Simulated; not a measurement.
## Nudged elastic band run: BClH4OS

Input file:

```yaml
crystal:
  periodic: [false, false, false]
  atoms:
    - { symbol: B, position_ang: [-0.05128, -0.382903, 0.14376] }
    - { symbol: O, position_ang: [-0.464431, -0.870996, 1.330099] }
    - { symbol: H, position_ang: [-1.412301, -0.719681, 1.462278] }
    - { symbol: Cl, position_ang: [1.674558, -0.544528, -0.249339] }
    - { symbol: H, position_ang: [-0.776685, 0.104022, -0.665019] }
    - { symbol: S, position_ang: [0.426954, 2.669785, 1.544835] }
    - { symbol: H, position_ang: [1.305866, 2.742375, 0.522582] }
    - { symbol: H, position_ang: [1.202819, 1.809726, 2.236705] }
basis:
  gaussian: { orbitals: "6-31G*" }
hamiltonian:
  xc: b3lyp
  dispersion: d4
neb:
  order_check: false
  images: 7
  f_tol: 0.05
  max_iterations: 60
  initial_path: linear
  final_atoms:
    - { symbol: B, position_ang: [0.1585635, 0.56151157, 0.15018058] }
    - { symbol: O, position_ang: [-0.02468863, -0.0801687, 1.76574059] }
    - { symbol: H, position_ang: [-0.60827714, -0.86206488, 1.76013852] }
    - { symbol: Cl, position_ang: [1.48511819, -0.48203424, -0.53027088] }
    - { symbol: H, position_ang: [-0.92249343, 0.37990462, -0.32607515] }
    - { symbol: S, position_ang: [0.48601922, 2.37821161, 0.46176601] }
    - { symbol: H, position_ang: [1.79793982, 2.28376224, 0.77157172] }
    - { symbol: H, position_ang: [-0.46668152, 0.62867778, 2.27284963] }
```

Launched with:

```bash
$ dft run input.yaml --threads 1 --pin off --max-ram 2048MiB --backend cpu --events-out ev --progress --plain --runs-dir out
```

Output, in part (warnings, iteration lines, the closing report on the highest movable image, with atoms numbered from 0):

```
NEB end point (image 0): max|allowed force component| = 2.422e-2 eV/Å (the criterion of neb.relax_end_points is 1.000e-2)
NEB end point (image 8): max|allowed force component| = 1.063e-2 eV/Å (the criterion of neb.relax_end_points is 1.000e-2)
NEB iter   1: max|band force component| = 1.121e1 eV/Å  barrier→ = 3.9423 eV  barrier← = 3.3663 eV  Δτ_max = 0.2000 Å  (230 SCF iters)
NEB iter   2: max|band force component| = 3.251e0 eV/Å  barrier→ = 2.0090 eV  barrier← = 1.4329 eV  Δτ_max = 0.2000 Å  (210 SCF iters)
NEB iter   3: max|band force component| = 5.082e0 eV/Å  barrier→ = 1.4393 eV  barrier← = 0.8632 eV  Δτ_max = 0.1024 Å  (212 SCF iters)
NEB iter   4: max|band force component| = 1.187e0 eV/Å  barrier→ = 1.2580 eV  barrier← = 0.6820 eV  Δτ_max = 0.1600 Å  (196 SCF iters)
NEB iter   5: max|band force component| = 9.756e-1 eV/Å  barrier→ = 1.1760 eV  barrier← = 0.6000 eV  Δτ_max = 0.1907 Å  (194 SCF iters)
NEB iter   6: max|band force component| = 6.044e-1 eV/Å  barrier→ = 1.0563 eV  barrier← = 0.4803 eV  Δτ_max = 0.0969 Å  (193 SCF iters)
NEB iter   7: max|band force component| = 5.528e-1 eV/Å  barrier→ = 1.1518 eV  barrier← = 0.5758 eV  Δτ_max = 0.0891 Å  (198 SCF iters)
NEB iter   8: max|band force component| = 8.886e-1 eV/Å  barrier→ = 1.0527 eV  barrier← = 0.4766 eV  CI = image 5  Δτ_max = 0.2000 Å  (196 SCF iters)
NEB iter   9: max|band force component| = 5.962e-1 eV/Å  barrier→ = 1.2405 eV  barrier← = 0.6645 eV  CI = image 5  Δτ_max = 0.0703 Å  (202 SCF iters)
NEB iter  10: max|band force component| = 1.478e-1 eV/Å  barrier→ = 1.2180 eV  barrier← = 0.6419 eV  CI = image 5  Δτ_max = 0.0547 Å  (193 SCF iters)
NEB iter  11: max|band force component| = 1.262e-1 eV/Å  barrier→ = 1.2139 eV  barrier← = 0.6378 eV  CI = image 5  Δτ_max = 0.0604 Å  (187 SCF iters)
NEB iter  12: max|band force component| = 1.985e-1 eV/Å  barrier→ = 1.2122 eV  barrier← = 0.6362 eV  CI = image 5  Δτ_max = 0.0301 Å  (193 SCF iters)
NEB iter  13: max|band force component| = 1.225e-1 eV/Å  barrier→ = 1.2121 eV  barrier← = 0.6360 eV  CI = image 5  Δτ_max = 0.0299 Å  (174 SCF iters)
NEB iter  14: max|band force component| = 6.555e-2 eV/Å  barrier→ = 1.2118 eV  barrier← = 0.6357 eV  CI = image 5  Δτ_max = 0.0079 Å  (178 SCF iters)
NEB iter  15: max|band force component| = 1.345e-2 eV/Å  barrier→ = 1.2116 eV  barrier← = 0.6355 eV  CI = image 5  Δτ_max = 0.0000 Å  (337 SCF iters)
Total energy: -26147.70499013 eV, -960.9104348363 hartree
Atom 0 at    -0.021798     0.266481     0.243920 Å, force     0.008536    -0.001658    -0.014124 eV/Å
Atom 1 at     0.144100    -0.199698     1.690385 Å, force    -0.011798     0.004487     0.005453 eV/Å
Atom 2 at    -0.691074    -0.560988     2.033944 Å, force     0.005577    -0.010024    -0.002742 eV/Å
Atom 3 at     1.233930    -0.434107    -0.856309 Å, force    -0.006091     0.003057     0.005677 eV/Å
Atom 4 at    -1.147077     0.240157    -0.150454 Å, force    -0.002495     0.000653     0.003073 eV/Å
Atom 5 at     0.380011     2.238584     0.788052 Å, force     0.005248    -0.003377    -0.005785 eV/Å
Atom 6 at     1.725234     2.167660     0.687134 Å, force    -0.002235     0.001881     0.000826 eV/Å
Atom 7 at     0.282174     1.089711     1.889228 Å, force     0.003257     0.004981     0.007622 eV/Å
Dipole moment:    -0.254979     0.124764     0.589043 e Å
```

The forces met the threshold. Another band between the same ends (7 images) ends at a top of the same energy, where a vibrational analysis finds 1 clearly imaginary mode. The orbitals stay closed-shell, which can raise the energy where a bond breaks towards radicals; this wasn't checked here.

Final band (atoms are numbered from 1 in the order of the input):

```csv
image,path coordinate (Å),energy (eV),S6–H8 (Å),B1–S6 (Å),O2–H8 (Å)
0,0.00,0.00,1.35,3.39,3.28
1,0.59,0.00,1.35,3.48,3.03
2,1.18,0.01,1.35,3.45,2.75
3,1.78,0.07,1.35,3.15,2.42
4,2.37,0.46,1.36,2.57,1.93
5,2.96,1.21,1.59,2.08,1.31
6,3.40,0.72,2.10,1.94,1.01
7,3.85,0.58,2.53,1.88,0.98
8,4.30,0.58,2.69,1.87,0.98
```

Run time: 5.9 min on 1 thread of Arm Neoverse V1, on a shared host, peak memory 0.17 GiB.
